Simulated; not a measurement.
Reactions of GaH₅O₂Si, SMILES `O[SiH2][GaH][OH]`.

Program: an electronic-structure code. Geometries: PBE0-D4/def2-TZVP. ΔE: electronic, gas phase. CCSD(T)/CBS adds triple-zeta CCSD(T) − MP2 to the extrapolated MP2 energy (def2 sets, frozen cores). This one scheme is used for every species, atoms too. DFT in def2-TZVPP. No spin–orbit coupling; open shells (•) take unrestricted orbitals. Spin–orbit coupling would lower the free atoms: a little for O, Si; clearly for Ga. Bonds to Br, Ga are less sure, by a few kJ/mol each and by 10 to 20 or more in all where they break to atoms, as the def2 sets lack core-valence functions. Scalar relativity is left out up to krypton. One conformer a species, not always the lowest.

```json
{"reaction": "`O[SiH2][GaH][OH]` + H₂ → `[OH][GaH2]` + silanol", "r2SCAN-D4 (kJ/mol)": "3", "B97M-V (kJ/mol)": "-9", "CCSD(T)/CBS(def2) (kJ/mol)": "-2"}
{"reaction": "`O[SiH2][GaH][OH]` + CH₃OH → `C[O][GaH][OH]` + silanol", "r2SCAN-D4 (kJ/mol)": "-43", "B97M-V (kJ/mol)": "-42", "CCSD(T)/CBS(def2) (kJ/mol)": "-47"}
{"reaction": "`O[SiH2][GaH][OH]` + H–F → `[OH][GaH][SiH2]F` + H₂O", "r2SCAN-D4 (kJ/mol)": "-36", "B97M-V (kJ/mol)": "-38", "CCSD(T)/CBS(def2) (kJ/mol)": "-35"}
{"reaction": "`O[SiH2][GaH][OH]` → Ga• + 5 H• + 2 O• + Si•", "r2SCAN-D4 (kJ/mol)": "2872", "B97M-V (kJ/mol)": "2870", "CCSD(T)/CBS(def2) (kJ/mol)": "2888"}
{"reaction": "`O[SiH2][GaH][OH]` + HBr → `[OH][GaH][Br]` + silanol", "r2SCAN-D4 (kJ/mol)": "-121", "B97M-V (kJ/mol)": "-117", "CCSD(T)/CBS(def2) (kJ/mol)": "-123"}
{"reaction": "`O[SiH2][GaH][OH]` + `BC` → `CB[SiH2]O` + `[OH][GaH2]`", "r2SCAN-D4 (kJ/mol)": "38", "B97M-V (kJ/mol)": "29", "CCSD(T)/CBS(def2) (kJ/mol)": "39"}
```

Largest T1 diagnostic: 0.015, for `[OH][GaH2]`.

Wall-clock times of runs on species here (2 to 11 atoms): PBE0-D4/def2-TZVPP single point (13 runs), 0.05 to 4.9 s each on 2 to 4 threads; PBE0-D4/def2-TZVP vibrational analysis (13 runs), 0.15 s to 2.7 min each on 2 to 4 threads, plus one NVIDIA H100 GPU for 2 of the runs. They ran on AMD EPYC 7R13 or Arm Neoverse V2 (where recorded). Some hosts and some GPUs were shared, so the times are rough. The program was a development build.
